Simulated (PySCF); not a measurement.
Compound: trans-PtH(PF3)2Me, CH4F6P2Pt (singlet state).
Geometry (PBE0-D3(BJ)/def2-SVP, Å), atoms numbered from 1 in this order:
```xyz
14
CH4F6P2Pt angstrom
Pt     0.582   -0.014    0.013
H      2.216   -0.066    0.076
P      0.630    2.173    0.278
F      1.982    2.977    0.277
F      0.017    2.736    1.615
F     -0.159    3.049   -0.765
C     -1.569    0.046   -0.093
H     -2.034   -0.797    0.441
H     -1.877   -0.017   -1.150
H     -2.011    0.962    0.327
P      0.570   -2.210   -0.202
F      1.859   -2.981   -0.665
F     -0.456   -2.863   -1.202
F      0.230   -3.039    1.092
```

Method used: PySCF, PBE0-D3(BJ)/def2-SVP geometry optimisation, gas phase, def2 core potentials past Kr.

Masses are those of the commonest isotopes; rigid-rotor values at the optimised geometry. 

Give the principal moments of inertia and the rotational constants in cm⁻¹.

Ia = 294.74, Ib = 1411.93, Ic = 1483.47 u·Å²; 505379 MHz·u·Å²/I gives 1715, 357.9 and 340.7 MHz, that is A = 0.05719, B = 0.01194, C = 0.01136 cm⁻¹.

Classify the top.

A near-prolate asymmetric top. Ray's parameter κ = (2B − A − C)/(A − C) = -0.975; −1 is the prolate and +1 the oblate limit.

What does the inertial defect say?

Not planar: Δ = Ic − Ia − Ib = -223.19 u·Å². For a rigid frame Δ = −2 Σ m c², so Σ m c² = 111.60 u·Å² lies off the ab plane: 1.60 from hydrogen and 109.99 from heavier atoms. The atom farthest from that plane is 1.40 Å away.

Give the other two planar moments, Paa and Pbb, and the rms extents of the mass along the axes.

Paa = Σ m a² = (Ib + Ic − Ia)/2 = 1300.33 and Pbb = Σ m b² = (Ia + Ic − Ib)/2 = 183.15 u·Å². With the mass M = 386.93 u, the rms extents √(P/M) along a, b and c are 1.83, 0.69, 0.54 Å.

List the rotational levels J(Ka,Kc) to J = 3 (MHz).

Above 0(0,0):
J = 1: 1(0,1) 699, 1(1,1) 2055, 1(1,0) 2073
J = 2: 2(0,2) 2096, 2(1,2) 3435, 2(1,1) 3487, 2(2,1) 7557, 2(2,0) 7557
J = 3: 3(0,3) 4191, 3(1,3) 5505, 3(1,2) 5609, 3(2,2) 9653, 3(2,1) 9654, 3(3,1) 16480, 3(3,0) 16480
Those of J = 1 are B + C, A + C and A + B.

The dipole components are |μa| = 0.04 D, |μb| = 0.06 D, |μc| = 0.07 D.

Stationary, but not proved a minimum. Constants of a rigid frame at the computed geometry: no zero-point averaging, no centrifugal distortion. A rigid rotor knows nothing of internal rotation, which can split or shift real lines.

Time and hardware: the PBE0-D3(BJ)/def2-SVP geometry optimisation behind this (14 atoms in its input) took 6.3 min (wall time) on one thread of Intel Xeon Platinum 8259CL, with a peak memory of 0.92 GiB. The host was shared with other jobs.
